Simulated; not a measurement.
Results of a calculation; reference values are marked as such.
Er IV, configuration [Kr] 4d10 4f11 5s1.5 5p6 5f0.5 (fractional occupations, a model configuration). Level of theory: Dirac Kohn-Sham, PBE, spin-unpolarised, spherical densities, finite nucleus; open shells are shared between the two j in proportion to 2j + 1; Fermi nuclear charge, rms radius 5.2516 fm (a radial shooting solver on a logarithmic mesh with Libxc functionals).

X-ray form factor f0, the Fourier transform of the density (f0(0) = 65):

sin(theta)/lambda (1/angstrom)  f0 (electrons)
0.05                                    64.247
0.1                                     62.343
0.15                                    59.758
0.2                                     56.714
0.25                                    53.420
0.3                                     50.099
0.4                                     43.947
0.5                                     38.746
0.6                                     34.398
0.8                                     27.549
1                                       22.621
1.25                                    18.612
1.5                                     16.112
2                                       12.618

Run time: the run behind this took 0.14 s of wall time on one thread (processor not recorded).
